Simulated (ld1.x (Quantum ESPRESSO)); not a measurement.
PBE PAW dataset for thorium, scalar-relativistic all-electron reference.

- Element: thorium (Th)
- Generator: ld1.x (Quantum ESPRESSO) 7.5
- Type: PAW
- Functional: PBE
- Relativity: scalar-relativistic
- Frozen core: [Xe] 4f14 5d10
- Valence charge: 12
- Reference configuration: 5f0 6s2 6p6 6d2 7s2 7p0
- Partial waves: 6s (bound): rcut 2.20, rcutus 2.35 bohr; 7s (bound): rcut 2.20, rcutus 2.35 bohr; 6p (bound): rcut 2.40, rcutus 3.05 bohr; 7p (bound, empty): rcut 2.40, rcutus 3.05 bohr; 6d (bound): rcut 3.55, rcutus 4.25 bohr; 6d channel at 1.3 Ry: rcut 3.55, rcutus 4.25 bohr; 5f (bound, empty): rcut 1.60, rcutus 2.05 bohr; 5f channel at 4.7 Ry: rcut 1.60, rcutus 2.05 bohr
- Local potential: all-electron potential smoothed inside 2.25 bohr (lloc = -2)
- Core correction: a·sin(br)/r model core, default radius (ld1.x builds one for every PAW set, though the input has nlcc=.false.)
- Augmentation charge: BESSEL, radius 1.50 bohr

* Cutoffs needed: 12 Ry and 18 Ry (the cutoffs (Ry, on a coarse ladder) from which the occupation-weighted sum of valence levels, in a spherical-Bessel basis at the reference potential, stays within 10 and 1 mRy of its value at 400 Ry) The cutoffs count occupied waves only; the empty 5f level needs 30 Ry at the loose tolerance.
* Ghost test: no extra level below or beside the all-electron valence levels (s, p, d, f tested) (spherical-Bessel basis up to 400 Ry, 20 bohr box)
* Configuration tests: 1 of 7 tests not solved or not reliable; not counted: 5f0 6s2 6p6 6d1 7s0 7p0 (pseudo-atom not self-consistent, printed error +35 meV)
* Lowest eigenvalue of the overlap operator: 0.03 (p channel)

The calculation behind this took 5.4 s (wall time) on one thread (processor not recorded).
